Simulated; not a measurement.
System: CH5AsB, charge 0, doublet. CH5AsB (SMILES C[B][AsH2], doublet).
B3LYP-D3(BJ)/def2-TZVP minimum from the program:
```
B
C 1 1.5411
H 2 1.0925 1 113.50
H 2 1.0960 3 108.94 1 128.64
H 2 1.0998 3 106.16 4 114.84
As 1 1.9929 2 132.60 3 160.43
H 6 1.5170 1 98.01 2 -147.99
H 6 1.5279 7 95.21 1 -100.39
```
Charge 0, spin multiplicity 2.

Total energies in cc-pVDZ, 17 correlated electrons, 16 frozen orbitals. Open shells are spin-unrestricted; no spin-orbit coupling. Cores are frozen in correlated methods (noble-gas shells, and filled d and f shells in the p block). No relativity.

| method | program | energy (Eh) | minus CCSDT(Q) (mEh) |
|---|---|---|---|
| HF | unnamed code | -2299.57180 | 379.56 |
| MP2 | unnamed code | -2299.88923 | 62.13 |
| CCSD | unnamed code | -2299.93837 | 12.99 |
| CCSD(T) | unnamed code | -2299.94939 | 1.97 |
| CCSDT(Q) | unnamed code | -2299.95136 | 0.00 |

Rough core times of the program's runs on a shared machine: CCSD(T) 20 s, CCSDT(Q) 30 min.
